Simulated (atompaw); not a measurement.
# Pseudopotential generation for U (Z = 92): PAW (atompaw), LDA (PW92), scalar-relativistic.

- Element: U (Z = 92)
- Generator: atompaw 4.2.0.5
- Type: PAW
- Functional: LDA (PW92)
- Relativity: scalar-relativistic
- Frozen core: [Xe] 4f14
- Valence charge: 24
- Reference configuration: 5d10 5f3 6s2 6p6 6d1.5 7s1.5 7p0
- Partial waves: 6s (bound): rc 1.70 bohr; 7s (bound): rc 2.05 bohr; 6p (bound): rc 1.95 bohr; 7p (bound, empty): rc 3.00 bohr; 5d (bound): rc 1.70 bohr; 6d (bound): rc 1.55 bohr; 5f (bound): rc 1.20 bohr; 5f channel at 4.1 Ry: rc 1.20 bohr
- Local potential: ultrasoft scheme with l = 4 at 0.5 Ry, radius 2.90 bohr
- Core correction: smooth core density matched at 1.95 bohr
- Augmentation charge: gaussian compensation charge, radius 2.70 bohr; PAW radius 3.00 bohr; waves and projectors: custom polynom vanderbiltortho

All-electron outer shells of the reference configuration (LDA (PW92), scalar-relativistic, ld1.x):

```tsv
shell	level (eV)	outermost node (bohr)	outermost maximum (bohr)
5s	-309.97	0.37	0.63
5p	-206.75	0.41	0.71
5d	-98.58	0.43	0.80
6s	-47.65	0.78	1.35
6p	-22.96	0.89	1.61
7s	-4.24	1.75	3.46
5f	-3.07	0.44	1.07
6d	-2.23	1.07	2.44
7p	-1.16	2.22	5.03
```

(1) Estimate the cutoffs (Ry, on a coarse ladder) from which the occupation-weighted sum of valence levels, in a spherical-Bessel basis at the reference potential, stays within 10 and 1 mRy of its value at 400 Ry.

(2) Does the potential have ghost states?

(3) Is the overlap operator S = 1 + Σ q|β⟩⟨β| positive definite (Bessel basis up to 400 Ry)?

(4) Which valence shell sets the plane-wave cutoff?

Results:

(1) 90 Ry and 140 Ry.

(2) No extra level below or beside the all-electron valence levels (s, p, d, f tested). The logarithmic derivative shows an extra or strongly shifted pseudo pole above the reference energy (p near 1.12 Ry).

(3) Yes: its lowest eigenvalue is 0.12 (s channel).

(4) 5f: its level needs 120 Ry to come within 1 mRy, against 60 Ry for 5d.

Cost: the atompaw run behind this took 29 s of wall time on one thread of Intel Xeon Platinum 8259CL. Launch command: `atompaw < U.input > U.log`. The machine was shared with other jobs.
